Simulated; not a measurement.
Wavefunction ladder for CH₅AsOS (`O[AsH]CS`)

```tsv
atom	x (Å)	y (Å)	z (Å)
O1	-0.231	1.540	-1.256
As2	-0.088	1.154	0.494
C3	-0.299	-0.799	0.325
S4	1.212	-1.556	-0.307
H5	0.648	1.720	-1.600
H6	-1.571	1.417	0.763
H7	-1.068	-0.995	-0.423
H8	-0.606	-1.247	1.272
H9	2.003	-1.234	0.731
```

Charge 0, multiplicity 1. Correlated methods include outer-core shells of As, which these sets cover unevenly. Scalar relativity is left out up to krypton. All single points use the PBE0-D4/def2-TZVP geometry. It is one conformer, not always the lowest. Frozen core, restricted reference.

| basis | HF (Eh) | MP2 corr. |
| --- | --- | --- |
| def2-SVP | -2746.86329 | -0.70003 |
| def2-TZVPP | -2747.43070 | -0.86777 |
| def2-QZVPP | -2747.49338 | -1.19711 |

Task: Estimate the CCSD correlation energy and the (T) correction in each basis where they were run (hartree).

Result: 
```tsv
basis	CCSD corr.	(T)
def2-SVP	-0.73760	-0.02076
def2-TZVPP	-0.90117	-0.03687
```

Wall-clock times of runs on this molecule (9 atoms): PBE0-D4/def2-SVP single point, 1.3 s; PBE0-D4/def2-QZVPP single point, 10 s; MP2/def2-QZVPP single point, 23 s; PBE0-D4/def2-TZVP vibrational analysis, 2.4 min. They ran on 4 threads (processor not recorded). The program was a development build.
